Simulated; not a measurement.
**Energy profile**

The step: C₂H₇ClSi (C[SiH](C)Cl) → C₂H₆Si (C=[SiH]C) + HCl; bonds formed: Cl2–H4; bonds broken: Si1–Cl2, C3–H4 (atoms numbered as in the saddle structure below).

Si1  (-0.321, 0.547, 0.301)
Cl2  (0.208, 0.003, -2.557)
C3  (1.368, 0.850, 0.194)
H4  (0.922, 0.427, -1.350)
H5  (-1.285, 1.640, 0.056)
C6  (-1.068, -1.103, 0.649)
H7  (1.752, 1.859, 0.091)
H8  (2.100, 0.094, 0.456)
H9  (-1.596, -1.086, 1.607)
H10  (-0.295, -1.871, 0.687)
H11  (-1.786, -1.359, -0.133)
(Å)

Electronic energies by CCSD(T) at an estimated basis limit (MP2 extrapolated from triple and quadruple zeta, plus CCSD(T) − MP2 in triple zeta), on PBE0-D4/def2-TZVP structures; C$_{2}$H$_{7}$ClSi, singlet; no counterpoise correction. Basis: def2-TZVPP and def2-QZVPP; cores frozen in the correlated methods. Extrapolation: Hartree–Fock as exp(−7.88 √X), correlation as X^−2.97.

**Question.** Give the profile in kcal/mol, counted from the start structure. (An estimate is asked for; the value comes from the calculation.)

**Answer.** By the calculation:
```
                                                                                                                           point  kcal/mol
                                                                                                                 start structure      0.00
                                                                                                                          saddle     81.34
                                                                                                                   end structure     74.68
separated: C$_{2}$H$_{6}$Si (linked as [CH2][SiH][CH3]; Si1, C3, H5, C6, H7, H8, H9, H10, H11; singlet) + HCl (Cl2, H4; singlet)     79.29
```

T1 diagnostic: at most 0.013. The restricted Hartree–Fock reference is unstable towards an unrestricted one at one or more of these structures.

For scale, one of the runs: CCSD(T)/def2-TZVPP, 244 basis functions (an equivalent command: `dft run in.yaml --threads 4`). Time: 99 s of wall clock on 4 CPU threads; the host was shared. Peak host memory: 4.6 GiB.
